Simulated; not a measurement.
`C[SiH](O)S[SiH3]` + H–F → `C[SiH](O)F` + `[SiH3]S` at 298.15 K and 1 bar (ligand exchange at the Si–S bond).

Gas-phase electronic energies from the program, PBE0-D4/def2-TZVP geometries. CCSD(T)/CBS is the MP2 limit (def2-TZVPP, def2-QZVPP) plus CCSD(T) − MP2 in def2-TZVPP, frozen cores. This one scheme is used for every species. One conformer a species, not always the lowest.

```tsv
species	CCSD(T)/CBS energy (Eh)	H − E (kJ/mol)	S (J/(mol·K))
`C[SiH](O)S[SiH3]`	-1094.09185	256.8	394.2
H–F	-100.39570	33.5	173.6
`C[SiH](O)F`	-505.24344	182.7	314.7
`[SiH3]S`	-689.27336	102.7	272.7
```

H − E and S are ideal-gas, rigid-rotor, harmonic terms from PBE0-D4/def2-TZVP, for one conformer and one mirror image of each species. 1 Eh = 2625.50 kJ/mol, R = 8.31446 J/(mol·K).

Task: By hand: ΔE, ΔH, ΔS and ΔG.

Result: ΔE = (-505.24344) + (-689.27336) − (-1094.09185) − (-100.39570) = -0.02925 Eh = -76.8 kJ/mol. Δ(H − E) = 182.7 + 102.7 − 256.8 − 33.5 = -4.9, so ΔH = -81.7 kJ/mol. ΔS = 314.7 + 272.7 − 394.2 − 173.6 = 19.6 J/(mol·K). ΔG = -81.7 − 298.15 × (19.6)/1000 = -87.5 kJ/mol.

Task: By hand: the equilibrium constant, and the temperature at which ΔG would vanish if ΔH and ΔS stayed fixed.

Result: log₁₀ K = −ΔG/(RT ln 10) = 15.3. ΔH and −TΔS have one sign here, so there is no such temperature.

ΔH outweighs TΔS. A doubt of 5 kJ/mol in ΔE shifts log₁₀ K by 0.9 here. Other conformers and mirror images would add mixing entropy, several J/(mol·K) or more a flexible species. Modes under 60 cm⁻¹, often nearly free rotors, make the harmonic entropy too high. These are equilibria of isolated gas molecules and say nothing of rates. Largest T1 diagnostic: 0.011 (customary marks: 0.02 for closed shells, 0.045 for open ones).

Wall-clock times of runs on species here (2 to 13 atoms): CCSD(T)/def2-QZVPP single point, 0.75 s on 2 threads; PBE0-D4/def2-TZVP relaxation (4 runs), 0.76 to 32 s each on 2 to 4 threads; MP2/def2-QZVPP single point (3 runs), 5.5 to 19 s each on 2 to 4 threads; PBE0-D4/def2-TZVP vibrational analysis (4 runs), 1.2 s to 2.1 min each on 2 to 4 threads. The processor was Intel Xeon 6975P-C (where recorded). Some hosts were shared, and the program was a development build.
